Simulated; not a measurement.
Total energies of TiCpF3 (C5H5F3Ti) from the program at PBE0-D4/def2-TZVP, gas phase (1 Eh = 27.2114 eV = 2625.5 kJ/mol). The reference geometry is relaxed at r2SCAN-D4/def2-SVP.

```
atom   x (Å)   y (Å)   z (Å)
 Ti1   0.891  -0.524   0.774
  C2  -1.343   0.206   0.427
  C3  -1.063  -0.768  -0.568
  C4  -0.036  -0.259  -1.402
  C5   0.311   1.038  -0.931
  C6  -0.498   1.325   0.196
  H7  -2.049   0.095   1.253
  H8  -1.504  -1.764  -0.629
  H9   0.446  -0.788  -2.226
 H10   1.107   1.668  -1.329
 H11  -0.433   2.215   0.823
 F12   2.503  -0.554   0.078
 F13   0.579  -2.194   1.223
 F14   1.090   0.304   2.310
```

| state | geometry | energy (Eh) |
| --- | --- | --- |
| charge 0 singlet | reference | -1342.27502 |
| charge 1 doublet | reference | -1341.91394 |
| free Ti atom (triplet) | – | -849.14317 |
| free C atom (triplet) | – | -37.80537 |
| free H atom (doublet) | – | -0.50104 |
| free F atom (doublet) | – | -99.67617 |

(1) Work out the vertical ionisation energy to the doublet.

(2) What is the binding energy per atom against free atoms?

(1) E(charge 1 doublet) − E(charge 0 singlet) = -1341.91394 − (-1342.27502) = 0.36108 Eh = 9.83 eV. For comparison, −ε of the highest occupied level is 7.94 eV at this level, 1.89 eV less.

(2) Atoms: 1 × (-849.14317) + 5 × (-37.80537) + 5 × (-0.50104) + 3 × (-99.67617) = -1339.70373 Eh. Binding: -1339.70373 − (-1342.27502) = 2.57129 Eh = 69.97 eV, or 5.00 eV for each of 14 atoms (no zero-point energy, no counterpoise term).

Of two timed runs behind this (PBE0-D4/def2-TZVP single point; inputs of 14 atoms), the shorter took 11 s of wall time and the longer 2.7 min, on 4 threads of Arm Neoverse V2. Launch command: `dft run in.yaml --threads 4 --pin off --events-out ev --progress --plain --max-ram 4787MiB`. The hosts were shared with other jobs. The program was a development build.
